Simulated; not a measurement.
Species: Nb3+. Configuration: [Ar] 3d10 4s2 4p5.5 4d2 5s0.5 (fractional occupations, a model configuration).

Method: scalar-relativistic Kohn-Sham, exchange-only LDA, spin-polarised, spherical densities, finite nucleus; open shells are filled with parallel spins first (spin-orbit coupling, left out, can overturn this in heavy ions); Fermi nuclear charge, rms radius 4.324 fm; computed with a radial shooting solver on a logarithmic mesh with Libxc functionals.

Energy parts (eV):
total: -103662.238
kinetic: 106776.610
electron-nucleus: -248729.832
Hartree: 41280.201
exchange: -2989.218

Orbitals (lengths in bohr, moments of r in powers of bohr):
orbital  occ.  eigenvalue (eV)      <r^4>
1s up       1        -18814.00  8.018e-06
1s down     1        -18813.90  8.018e-06
2s up       1        -2661.119   0.001499
2s down     1        -2660.795   0.001499
2p up       3        -2381.574   0.001073
2p down     3        -2381.286   0.001073
3s up       1        -471.2077    0.07948
3s down     1        -470.8851    0.07930
3p up       3        -379.8621    0.08844
3p down     3        -379.5085    0.08813
3d up       5        -230.0509     0.1006
3d down     5        -229.6147    0.09976
4s up       1         -91.3997      3.275
4s down     1         -89.0673      3.206
4p up       3         -67.0125      5.200
4p down   2.5         -64.4909      5.063
4d up       2         -32.6653      18.85
4d down     0         -29.7806      18.60
5s up     0.5         -26.8991      99.59
5s down     0         -23.9469      109.9

The highest occupied level is 5s up at -26.899 eV. The configuration is held as typed, so some empty levels lie below it. The density falls to 0.001 e/bohr^3 at r = 3.65 bohr. Summed over all electrons, <r^2> = 28.06 bohr^2, which gives a Langevin (diamagnetic) susceptibility term of -22.2 x 10^-6 cm^3/mol. The electron density at the nucleus is 8.37e+04 e/bohr^3 (large components only).

Run on one thread of a shared host, so times are rough (Arm Neoverse N1): 0.22 s of CPU time, 0.23 s wall, 14 iterations on 2213 mesh points.
